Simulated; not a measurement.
Reactions of C$_{3}$H$_{8}$AlN, SMILES `NC=C[CH2][AlH2]`.

Program: an electronic-structure code. Geometries: PBE0-D4/def2-TZVP. ΔE: electronic, gas phase. CCSD(T)/CBS is the MP2 limit (def2-TZVPP, def2-QZVPP) plus CCSD(T) − MP2 in def2-TZVPP, frozen cores. This one scheme is used for every species. Double bonds are as drawn, so ΔE can hold a change between cis and trans. Functionals use def2-TZVPP. Each species was taken in one conformer, which may not be the lowest. Close contacts that the SMILES don't draw, and that count in the energies: S···Al 2.50 Å in `[AlH2][O]CS[SiH3]`; Al···F 2.01 Å in `FC[SiH2][NH][AlH2]`.

```tsv
reaction	B2PLYP (kcal/mol)
`N/C=C/[CH2][AlH2]` + `N[SiH2]S` → `N[SiH2][S][AlH2]` + `C/C=C/N`	-28.6
`N/C=C/[CH2][AlH2]` + `[SiH3]OBS` → `[AlH2][BH]O[SiH3]` + `N/C=C/CS`	42.9
`N/C=C/[CH2][AlH2]` + `O/C=N/[SiH3]` → `[AlH2][O]/C=N\[SiH3]` + `C/C=C/N`	-26.9
`N/C=C/[CH2][AlH2]` + CH₃OH → `CO/C=C/N` + `[CH3][AlH2]`	9.4
`N/C=C/[CH2][AlH2]` + `OCS[SiH3]` → `[AlH2][O]CS[SiH3]` + `C/C=C/N`	-35.5
`N/C=C/[CH2][AlH2]` + `O[SiH2][AlH2]` → `[AlH2][O][SiH2][AlH2]` + `C/C=C/N`	-37.5
`N/C=C/[CH2][AlH2]` + `N[SiH2]CF` → `FC[SiH2][NH][AlH2]` + `C/C=C/N`	-28.3
```

Q: Give the CCSD(T)/CBS values in the same order. (Best estimate.)

A: Computed: -28.9, 42.9, -25.7, 11.0, -35.8, -35.9, -29.2 kcal/mol.

Largest T1 diagnostic: 0.015, for `[AlH2][O]/C=N\[SiH3]`.

Wall-clock times of runs on species here (6 to 13 atoms): PBE0-D4/def2-TZVPP single point (18 runs), 1.2 to 5.5 s each on 2 to 4 threads; CCSD(T)/def2-QZVPP single point (2 runs), 87 s to 6.2 min each on 2 threads. They ran on various Arm Neoverse and Intel Xeon processors (where recorded). Some hosts were shared, so the times are rough. The program was a development build.
